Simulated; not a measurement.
Reactions of H$_{9}$NOSi$_{3}$ (`N[SiH]([SiH3])O[SiH3]`).

Gas-phase electronic energies from the program, PBE0-D4/def2-TZVP geometries. CBS: MP2 limit from def2 TZ/QZ plus the TZ coupled-cluster correction, frozen cores. This one scheme is used for every species, atoms too. DFT in def2-TZVPP. No spin–orbit coupling; open shells (•) take unrestricted orbitals. Spin–orbit coupling would lower the free atoms: a little for O, Si. Bonds to Mg, Se are less sure, by a few kJ/mol each and by 10 to 20 or more in all where they break to atoms, as the def2 sets lack core-valence functions. Scalar relativity is left out up to krypton. Each species was taken in one conformer, which may not be the lowest.

| reaction | B2PLYP (kJ/mol) | CCSD/CBS(def2) (kJ/mol) | PBE-D4 (kJ/mol) | ωB97X-V (kJ/mol) |
| --- | --- | --- | --- | --- |
| `N[SiH]([SiH3])O[SiH3]` + `BCCB` → `B[SiH]([SiH3])O[SiH3]` + `BCCN` | 166 | 164 | 174 | 163 |
| `N[SiH]([SiH3])O[SiH3]` → disiloxane + `N[SiH]` | 159 | 168 | 181 | 182 |
| `N[SiH]([SiH3])O[SiH3]` + HCl → `N[SiH](Cl)O[SiH3]` + SiH₄ | -127 | -125 | -106 | -122 |
| `N[SiH]([SiH3])O[SiH3]` + `O[SiH2][SiH2]Cl` → `N[SiH]([SiH3])Cl` + `O[SiH2][SiH2]O[SiH3]` | 7 | 8 | 6 | 7 |
| `N[SiH]([SiH3])O[SiH3]` + `[CH3][Mg][OH]` → `[CH3][Mg][O][SiH3]` + `N[SiH2]O[SiH3]` | -137 | -136 | -101 | -125 |
| `N[SiH]([SiH3])O[SiH3]` → 9 H• + N• + O• + 3 Si• | 4565 | 4593 | 4597 | 4664 |
| `N[SiH]([SiH3])O[SiH3]` → `O[SiH]([SiH3])N[SiH3]` | 55 | 53 | 44 | 51 |
| `N[SiH]([SiH3])O[SiH3]` + NH₃ → `N[SiH](N)[SiH3]` + silanol | 66 | 68 | 61 | 66 |
| `N[SiH]([SiH3])O[SiH3]` → `N[SiH2]O[SiH2][SiH3]` | -4 | -5 | -7 | -6 |
| `N[SiH]([SiH3])O[SiH3]` + H₂Se → `N[SiH]([SiH3])[SeH]` + silanol | 57 | 55 | 42 | 57 |

Question: Give the CCSD(T)/CBS values in the same order. (Best estimate.)

Answer: the program gave: 173, 172, -123, 8, -132, 4641, 50, 67, -6, 53 kJ/mol.

Largest T1 diagnostic: 0.015, for `N[SiH]`.

Wall-clock times of runs on species here (2 to 14 atoms): PBE-D4/def2-TZVPP single point (22 runs), 0.25 to 4.1 s each on 2 to 4 threads, plus one NVIDIA H100 GPU for 4 of the runs; PBE0-D4/def2-TZVP vibrational analysis (18 runs), 1.5 s to 4 min each on 2 to 4 threads, plus one NVIDIA H100 GPU for one of the runs. They ran on various AMD EPYC, Arm Neoverse and Intel Xeon processors (where recorded). Some hosts and some GPUs were shared with other jobs. The program was a development build.
